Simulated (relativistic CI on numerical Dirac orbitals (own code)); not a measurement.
# Calculated levels, Fm95+

Calculated at this level of theory: Dirac-Coulomb-Breit CI, orbitals from a KLI potential per configuration, QED by a radiative potential, unscaled Slater integrals (own radial code, finite nucleus).

Configurations in the expansion (outside the closed core 1s2): 2s2.2p, 2s.2p2, 2p3, 2s2.3s, 2s2.3p, 2s2.3d, 2p2.3s, 2p2.3p, 2p2.3d, 2s.2p.3s, 2s.2p.3p, 2s.2p.3d, 2s2.4s, 2s2.4p, 2s2.4d, 2s2.4f. Levels of other configurations are missing.

The lowest level is 2s2.2p 2P°_1/2, with 100 % of that term; Hund's rules for 2s2.2p give 2P° with J = 1/2, in agreement.

| No. | Configuration | Term | J | E (eV) | % | jj configuration (%) |
| --- | --- | --- | --- | --- | --- | --- |
| 1 | 2s2.2p | 2P° | 1/2 | 0.0 | 100 | 2p1/2 (100) |
| 2 | 2s.2p2(3P) | 4P | 1/2 | 477.0 | 46 | 2s 2p1/2^2 (100) |
| 3 | 2s2.2p | 2P° | 3/2 | 6217.9 | 99 | 2p3/2 (99) |
| 4 | 2s.2p2(3P) | 4P | 3/2 | 6552.9 | 89 | 2s 2p1/2 2p3/2 (100) |
| 5 | 2s.2p2(1D) | 2D | 5/2 | 6594.5 | 66 | 2s 2p1/2 2p3/2 (100) |
| 6 | 2s.2p2(1D) | 2D | 3/2 | 6717.4 | 60 | 2s 2p1/2 2p3/2 (100) |
| 7 | 2s.2p2(3P) | 2P | 1/2 | 6719.8 | 67 | 2s 2p1/2 2p3/2 (100) |
| 8 | 2p3 | 2P° | 3/2 | 7200.4 | 49 | 2p3/2 (99) |
| 9 | 2s.2p2(3P) | 4P | 5/2 | 12792.7 | 66 | 2s 2p3/2^2 (100) |
| 10 | 2s.2p2(1S) | 2S | 1/2 | 12964.2 | 67 | 2s 2p3/2^2 (100) |
| 11 | 2s.2p2(3P) | 2P | 3/2 | 12965.4 | 57 | 2s 2p3/2^2 (100) |
| 12 | 2p3 | 4S° | 3/2 | 13335.8 | 56 | 2p1/2 2p3/2^2 (100) |
| 13 | 2p3 | 2D° | 5/2 | 13353.6 | 100 | 2p1/2 2p3/2^2 (100) |
| 14 | 2p3 | 2P° | 1/2 | 13449.9 | 100 | 2p1/2 2p3/2^2 (100) |
| 15 | 2p3 | 2P° | 3/2 | 19631.5 | 50 | 2p3/2^3 (100) |
| 16 | 2s2.3s | 2S | 1/2 | 22442.0 | 98 | 3s (98) |
| 17 | 2s2.3p | 2P° | 1/2 | 22589.2 | 97 | 3p1/2 (97) |
| 18 | 2s.2p.3s | 4P° | 1/2 | 22759.2 | 86 | 2s 2p1/2 3s (99) |
| 19 | 2s.2p.3s | 4P° | 3/2 | 22792.9 | 57 | 2s 2p1/2 3s (100) |
| 20 | 2s.2p.3s | 2P° | 1/2 | 22852.8 | 96 | 2s 2p1/2 3s (99) |
| 21 | 2s.2p.3p | 4D | 1/2 | 22881.0 | 72 | 2s 2p1/2 3p1/2 (100) |
| 22 | 2s.2p.3p | 4D | 3/2 | 22913.1 | 38 | 2s 2p1/2 3p1/2 (100) |
| 23 | 2s.2p.3p | 4P | 1/2 | 23004.6 | 44 | 2s 2p1/2 3p1/2 (99) |
| 24 | 2p2(3P).3s | 4P | 1/2 | 23312.7 | 44 | 2p1/2^2 3s (98) |
| 25 | 2p2(1S).3p | 2P° | 1/2 | 23421.4 | 47 | 2p1/2^2 3p1/2 (98) |
| 26 | 2s2.3p | 2P° | 3/2 | 24427.4 | 99 | 3p3/2 (99) |
| 27 | 2s2.3d | 2D | 3/2 | 24503.8 | 98 | 3d3/2 (98) |
| 28 | 2s.2p.3p | 4P | 3/2 | 24743.2 | 32 | 2s 2p1/2 3p3/2 (100) |
| 29 | 2s.2p.3p | 2D | 5/2 | 24779.1 | 43 | 2s 2p1/2 3p3/2 (99) |
| 30 | 2s.2p.3p | 2D | 3/2 | 24789.1 | 42 | 2s 2p1/2 3p3/2 (100) |
| 31 | 2s.2p.3p | 2P | 1/2 | 24793.7 | 45 | 2s 2p1/2 3p3/2 (100) |
| 32 | 2s.2p.3d | 4F° | 3/2 | 24806.1 | 66 | 2s 2p1/2 3d3/2 (100) |
| 33 | 2s.2p.3d | 2F° | 5/2 | 24842.9 | 39 | 2s 2p1/2 3d3/2 (100) |
| 34 | 2s.2p.3d | 2P° | 3/2 | 24863.3 | 30 | 2s 2p1/2 3d3/2 (100) |
| 35 | 2s.2p.3d | 4D° | 1/2 | 24869.0 | 51 | 2s 2p1/2 3d3/2 (100) |
| 36 | 2s2.3d | 2D | 5/2 | 24930.2 | 98 | 3d5/2 (98) |
| 37 | 2s.2p.3d | 4P° | 5/2 | 25237.9 | 32 | 2s 2p1/2 3d5/2 (100) |
| 38 | 2p2(1S).3p | 2P° | 3/2 | 25267.0 | 24 | 2p1/2^2 3p3/2 (66) |
| 39 | 2s.2p.3d | 2F° | 7/2 | 25273.5 | 43 | 2s 2p1/2 3d5/2 (100) |
| 40 | 2s.2p.3d | 2F° | 5/2 | 25289.0 | 43 | 2s 2p1/2 3d5/2 (100) |
| 41 | 2s.2p.3d | 2P° | 3/2 | 25308.5 | 26 | 2s 2p1/2 3d5/2 (66) |
| 42 | 2p2(1S).3d | 2D | 3/2 | 25338.9 | 43 | 2p1/2^2 3d3/2 (99) |
| 43 | 2p2(1S).3d | 2D | 5/2 | 25773.0 | 37 | 2p1/2^2 3d5/2 (99) |
| 44 | 2s.2p.3s | 4P° | 5/2 | 29000.6 | 100 | 2s 2p3/2 3s (100) |
| 45 | 2s.2p.3s | 2P° | 3/2 | 29047.4 | 74 | 2s 2p3/2 3s (100) |
| 46 | 2s.2p.3s | 2P° | 1/2 | 29154.5 | 89 | 2s 2p3/2 3s (100) |
| 47 | 2s.2p.3p | 2D | 5/2 | 29160.1 | 44 | 2s 2p3/2 3p1/2 (100) |
| 48 | 2s.2p.3p | 4P | 3/2 | 29163.8 | 45 | 2s 2p3/2 3p1/2 (100) |
| 49 | 2s.2p.3s | 2P° | 3/2 | 29170.5 | 83 | 2s 2p3/2 3s (100) |
| 50 | 2s.2p.3p | 2P | 1/2 | 29299.5 | 45 | 2s 2p3/2 3p1/2 (99) |
| 51 | 2s.2p.3p | 2D | 3/2 | 29300.9 | 61 | 2s 2p3/2 3p1/2 (99) |
| 52 | 2p2(3P).3s | 4P | 3/2 | 29487.1 | 88 | 2p1/2 2p3/2 3s (100) |
| 53 | 2p2(1D).3s | 2D | 5/2 | 29501.9 | 66 | 2p1/2 2p3/2 3s (100) |
| 54 | 2p2(3P).3s | 2P | 1/2 | 29503.9 | 66 | 2p1/2 2p3/2 3s (99) |
| 55 | 2p2(1D).3s | 2D | 3/2 | 29515.7 | 64 | 2p1/2 2p3/2 3s (99) |
| 56 | 2p2(3P).3p | 4P° | 1/2 | 29587.7 | 50 | 2p1/2 2p3/2 3p1/2 (100) |
| 57 | 2p2(3P).3p | 4D° | 3/2 | 29592.0 | 53 | 2p1/2 2p3/2 3p1/2 (100) |
| 58 | 2p2(1D).3p | 2F° | 5/2 | 29600.7 | 51 | 2p1/2 2p3/2 3p1/2 (100) |
| 59 | 2p2(1D).3p | 2P° | 3/2 | 29696.4 | 43 | 2p1/2 2p3/2 3p1/2 (99) |
| 60 | 2s2.4s | 2S | 1/2 | 30079.1 | 100 | 4s (100) |
| 61 | 2s2.4p | 2P° | 1/2 | 30137.4 | 100 | 4p1/2 (100) |
| 62 | 2s2.4p | 2P° | 3/2 | 30896.4 | 100 | 4p3/2 (100) |
| 63 | 2s2.4d | 2D | 3/2 | 30926.1 | 100 | 4d3/2 (100) |
| 64 | 2s.2p.3p | 4D | 7/2 | 30967.9 | 100 | 2s 2p3/2 3p3/2 (100) |
| 65 | 2s.2p.3p | 2P | 3/2 | 30986.3 | 55 | 2s 2p3/2 3p3/2 (100) |
| 66 | 2s.2p.3p | 4P | 5/2 | 31014.8 | 53 | 2s 2p3/2 3p3/2 (100) |
| 67 | 2s.2p.3p | 2S | 1/2 | 31023.8 | 47 | 2s 2p3/2 3p3/2 (100) |
| 68 | 2s.2p.3d | 4D° | 5/2 | 31067.7 | 43 | 2s 2p3/2 3d3/2 (100) |
| 69 | 2s.2p.3d | 2F° | 7/2 | 31077.7 | 49 | 2s 2p3/2 3d3/2 (99) |
| 70 | 2s.2p.3d | 4D° | 3/2 | 31078.3 | 43 | 2s 2p3/2 3d3/2 (100) |

Energies count from the lowest computed level; ° marks odd parity. Percentages are summed over parent terms; the parents shown are those of the largest component, closed shells are left out there. Filled j subshells are mostly left out of the jj labels.

The mean weight of the leading LS term, summed over parents, in these 70 levels is 64 %, and that of the leading jj configuration (from the same eigenvectors) 99 %, so jj coupling describes them better and the LS labels are nominal.

At this charge energies of transitions that change n are usually good to better than 1 %, and those within a shell (Δn = 0) to a few per cent.

LS names give the leading component of a level, which can be under half, so a name can repeat, a term be missing and a line seem to break the LS rules.

Cost: the run behind this took 1.2 s (wall time) on one thread (processor not recorded).
